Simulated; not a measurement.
The numbers below are computed, except where a source is named.
Kinetic energies: the exact non-interacting value of the Kohn-Sham orbitals and orbital-free approximations, as 100 (|E| - |E exact|)/|E exact|, negative where the magnitude is too small. Species: C3+ [He] 2s1; Cs+ [Xe]; Ac+ [Rn] 7s2; At2+ [Hg] 6p3. Level of theory: non-relativistic Kohn-Sham, PBE, spin-polarised, spherical densities, point nucleus (a radial shooting solver on a logarithmic mesh with Libxc functionals). Every spin shell is full or empty, so the densities are truly spherical. Functionals are evaluated on that one density, not self-consistently.

| functional | C3+ | Cs+ | Ac+ | At2+ |
|---|---|---|---|---|
| exact (hartree) | 34.6755 | 7553.29 | 23720.9 | 21265.0 |
| Thomas-Fermi | -9.94 | -5.17 | -4.45 | -4.51 |
| von Weizsacker | -5.49 | -59.72 | -65.85 | -65.31 |
| TF + vW | +84.56 | +35.11 | +29.71 | +30.17 |
| TF + vW/9 | +0.56 | -0.69 | -0.65 | -0.66 |
| Thakkar | +0.58 | -0.63 | -0.79 | -0.78 |
| Pearson | -3.95 | -0.91 | -0.79 | -0.81 |
| LKT | +55.87 | +18.48 | +15.30 | +15.56 |
| DePristo-Kress | -0.11 | -0.13 | -0.19 | -0.19 |
| Ernzerhof | +3.34 | -0.43 | -0.45 | -0.46 |

Run times: 4 timed runs behind this took 0.12 to 0.45 s of wall time each, on one thread (processor not recorded).
